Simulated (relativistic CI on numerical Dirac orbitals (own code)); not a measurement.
**Inner-shell lines of Pd13+**

These numbers are calculated, not measured: Dirac-Coulomb-Breit CI, orbitals from a KLI potential per configuration, model QED (radiative potential, 1s self-energy scaled to tabulated hydrogen-like ionisation energies), valence Slater integrals scaled by 0.9 (own radial code, finite nucleus).

Configuration list (outside the closed core 1s2 2s2 3s2 3p6 3d10): 2p⁶4s²4p³, 2p⁵4s²4p³4d, 2p⁵4s²4p³5s, 2p⁵4s²4p³5d, 2p⁶4s4p⁴, 2p⁵4s4p⁴5s. Levels of other configurations are missing.

The table holds the strongest lines. The upper levels have an inner-shell vacancy. Auger decay, open to those above the ionisation limit, is not computed, and radiative decays to configurations outside the model are missing too. Absolute energies can be off by a few tenths of a per cent, so close lines can change order. LS names give the leading component, which can be well under half, for lower levels too. Brackets number the levels in order of energy.

| E (eV) | Upper | Lower | A (s⁻¹) | gA (s⁻¹) |
| --- | --- | --- | --- | --- |
| 3233.4 | 2p⁵4s²4p³4d ⁴F5/2 [34] | 2p⁶4s²4p³ ⁴S°3/2 [1] | 8.63e+12 | 5.18e+13 |
| 3233.9 | 2p⁵4s²4p³4d ²F5/2 [67] | 2p⁶4s²4p³ ²D°3/2 [2] | 8.74e+12 | 5.24e+13 |
| 3234.1 | 2p⁵4s²4p³4d ²D5/2 [78] | 2p⁶4s²4p³ ²D°5/2 [3] | 7.79e+12 | 4.68e+13 |
| 3234.6 | 2p⁵4s²4p³4d ²F7/2 [80] | 2p⁶4s²4p³ ²D°5/2 [3] | 1.51e+13 | 1.21e+14 |
| 3234.8 | 2p⁵4s²4p³4d ²F5/2 [70] | 2p⁶4s²4p³ ²D°3/2 [2] | 1.03e+13 | 6.20e+13 |
| 3235.0 | 2p⁵4s²4p³4d ⁴D7/2 [81] | 2p⁶4s²4p³ ²D°5/2 [3] | 1.24e+13 | 9.92e+13 |
| 3235.2 | 2p⁵4s²4p³4d ²F5/2 [73] | 2p⁶4s²4p³ ²D°3/2 [2] | 9.92e+12 | 5.95e+13 |
| 3235.3 | 2p⁵4s²4p³4d ²D5/2 [119] | 2p⁶4s²4p³ ²P°3/2 [5] | 2.09e+13 | 1.25e+14 |
| 3237.1 | 2p⁵4s²4p³4d ²D3/2 [126] | 2p⁶4s²4p³ ²P°3/2 [5] | 2.02e+13 | 8.09e+13 |
| 3348.2 | 2p⁵4s²4p³5d ²D5/2 [269] | 2p⁶4s²4p³ ²D°5/2 [3] | 8.75e+12 | 5.25e+13 |
| 3348.4 | 2p⁵4s²4p³5d ²D5/2 [211] | 2p⁶4s²4p³ ⁴S°3/2 [1] | 6.79e+12 | 4.08e+13 |
| 3348.5 | 2p⁵4s²4p³5d ²F5/2 [252] | 2p⁶4s²4p³ ²D°3/2 [2] | 7.91e+12 | 4.75e+13 |
| 3387.7 | 2p⁵4s²4p³4d ⁴F5/2 [404] | 2p⁶4s²4p³ ²P°3/2 [5] | 8.28e+12 | 4.97e+13 |
| 3387.9 | 2p⁵4s²4p³4d ⁴D5/2 [382] | 2p⁶4s²4p³ ²D°5/2 [3] | 9.34e+12 | 5.60e+13 |
| 3387.9 | 2p⁵4s²4p³4d ⁶D5/2 [363] | 2p⁶4s²4p³ ⁴S°3/2 [1] | 1.19e+13 | 7.16e+13 |
| 3388.4 | 2p⁵4s²4p³4d ⁴P3/2 [365] | 2p⁶4s²4p³ ⁴S°3/2 [1] | 1.75e+13 | 7.02e+13 |
| 3389.0 | 2p⁵4s²4p³4d ²F5/2 [379] | 2p⁶4s²4p³ ²D°3/2 [2] | 6.96e+12 | 4.18e+13 |
| 3391.1 | 2p⁵4s²4p³4d ²F7/2 [392] | 2p⁶4s²4p³ ²D°5/2 [3] | 1.46e+13 | 1.16e+14 |
| 3401.1 | 2p⁵4s²4p³4d ²D5/2 [427] | 2p⁶4s²4p³ ²P°3/2 [5] | 7.95e+12 | 4.77e+13 |
| 3505.1 | 2p⁵4s²4p³5d ⁴G5/2 [485] | 2p⁶4s²4p³ ²D°3/2 [2] | 6.86e+12 | 4.11e+13 |

The calculation behind this took 1.7 s of wall time on one thread (processor not recorded).
